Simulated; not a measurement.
Reactions of CH$_{8}$ClNOSi$_{2}$ (`CN([SiH2]O)[SiH2]Cl`).

Calculated with an electronic-structure code (gas phase, PBE0-D4/def2-TZVP geometries, no zero-point term in ΔE). CCSD(T)/CBS adds triple-zeta CCSD(T) − MP2 to the extrapolated MP2 energy (def2 sets, frozen cores). This one scheme is used for every species. Elements past krypton have def2 core potentials. For Mo outer-core shells are correlated without core-valence functions, which leaves a few kJ/mol of doubt a bond. Each species was taken in one conformer, which may not be the lowest.

Q: Order these by ΔE at CCSD(T)/CBS, lowest first. (Best estimate.)
A. `CN([SiH2]O)[SiH2]Cl` + `N[Si]Cl` → `CN([SiH2]Cl)[SiH2]Cl` + `N[Si]O`
B. `CN([SiH2]O)[SiH2]Cl` + `[OH][Mo]([F])(=[S])=[S]` → `CN([SiH2]F)[SiH2]Cl` + `[OH][Mo]([OH])(=[S])=[S]`
C. `CN([SiH2]O)[SiH2]Cl` + `OC[SiH2]O` → `OC[SiH2]Cl` + `CN([SiH2]O)[SiH2]O`
D. `CN([SiH2]O)[SiH2]Cl` + `O[Si](F)(Cl)Cl` → `O[SiH2]O[Si](F)(Cl)Cl` + `CN[SiH2]Cl`

A: D (-64.6 kJ/mol), B (-31.8 kJ/mol), C (-7.6 kJ/mol), A (+2.5 kJ/mol).

Largest T1 diagnostic: 0.025, for `[OH][Mo]([OH])(=[S])=[S]`, so its coupled-cluster energy is less sure.

Wall-clock times of runs on species here: PBE0-D4/def2-TZVP vibrational analysis (8 runs), 27 s to 2.7 min each. They ran on 2 to 4 threads of various AMD EPYC and Arm Neoverse processors (where recorded). Some shared hosts; development build.
